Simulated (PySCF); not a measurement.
The PySCF input:
```python
from pyscf import gto, scf, dft

mol = gto.Mole()
mol.atom = '''
    Si    0.002057    0.000655    0.056047
    H    -0.612160    1.275979   -0.254387
    H     1.398465   -0.120902   -0.311854
    H    -0.815104   -1.164248   -0.218419
'''
mol.basis = 'aug-cc-pvdz'
mol.charge = 0
mol.spin = 1
mol.verbose = 4
mol.build()

mf = dft.UKS(mol)
mf.xc = 'm062x'
mf.kernel()
```

**Question.** Predict the Mulliken (on the basis functions themselves) charges in atom order from M062X/aug-cc-pVDZ run with PySCF.

**Answer.** Si1 -0.72, H2 0.24, H3 0.24, H4 0.24

**Question.** What is the computed <S^2> (M062X/aug-cc-pVDZ)?

**Answer.** 0.753

**Question.** Estimate the HOMO energy that M062X/aug-cc-pVDZ returns for this input.

**Answer.** -6.73 eV

**Question.** What is the computed nuclear repulsion energy (M062X/aug-cc-pVDZ)?

**Answer.** 15.9850 Eh

These values belong to the state on which the SCF converged, which isn't shown to be the lowest.
